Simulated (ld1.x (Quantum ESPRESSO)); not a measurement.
## Before and after: TM potential for At

- Element: At (Z = 85)
- Generator: ld1.x (Quantum ESPRESSO) 7.5
- Type: norm-conserving Troullier–Martins (Kleinman–Bylander form)
- Functional: PBE
- Relativity: scalar-relativistic
- Frozen core: [Xe] 4f14 5d10
- Valence charge: 7
- Reference configuration: 6s1.75 6p5.25
- Partial waves: 6p (bound): rc 1.95 bohr; 6s (bound): rc 1.75 bohr
- Local potential: the s channel
- Core correction: none

Change: core correction a·sin(br)/r model core inside 1.44 bohr.

Cutoffs: the cutoffs (Ry, on a coarse ladder) from which the occupation-weighted sum of valence levels, in a spherical-Bessel basis at the reference potential, stays within 10 and 1 mRy of its value at 400 Ry; they do not see the model core or the augmentation charge, which bear on the density cutoff. Errors are all-electron minus pseudo energies relative to the spin-unpolarised reference configuration.

**Question.** How do hardness, ghosts and transferability respond?

**Answer.** The potential gets neither clearly harder nor softer (35 Ry and 60 Ry → 35 Ry and 60 Ry); of the 7 tests that both files solve, the error grows in 5 and shrinks in 2 by more than 15 % and 0.3 meV (median size 5.6 → 27.6 meV); neither file shows a bound ghost. A model core, the more so a compact one, raises the density cutoff, which this test does not measure.

| quantity | base | changed |
| --- | --- | --- |
| cutoff, loose | 35 Ry | 35 Ry |
| cutoff, tight | 60 Ry | 60 Ry |
| bound ghosts | none | none |
| error for 6s2 6p5, meV [ΔE -3.19 eV] | +1.0 | -0.7 |
| error for 6s2 6p4, meV [ΔE 7.30 eV] | -5.6 | -6.5 |
| error for 6s2 6p3, meV [ΔE 26.00 eV] | -25 | -31 |
| error for 6s1 6p5, meV [ΔE 20.84 eV] | -2.0 | -28 |
| error for 6s2 6p2, meV [ΔE 53.63 eV] | -64 | -104 |
| error for 6s2 6p5.3, meV [ΔE -4.86 eV] | +1.8 | -0.2 |
| error for 6s2 6p1, meV [ΔE 90.74 eV] | -107 | -274 |
| s: phases at 2.15 bohr within 0.05 rad from the reference energy up to (Ry; the scan ends near 5) | 3.6 | 3.6 |
| p: phases at 2.15 bohr within 0.05 rad from the reference energy up to (Ry; the scan ends near 5) | 4.5 | 4.5 |

Of two timed runs behind this, the shorter took 1.6 s of wall time and the longer 2.4 s, on one thread (processor not recorded).
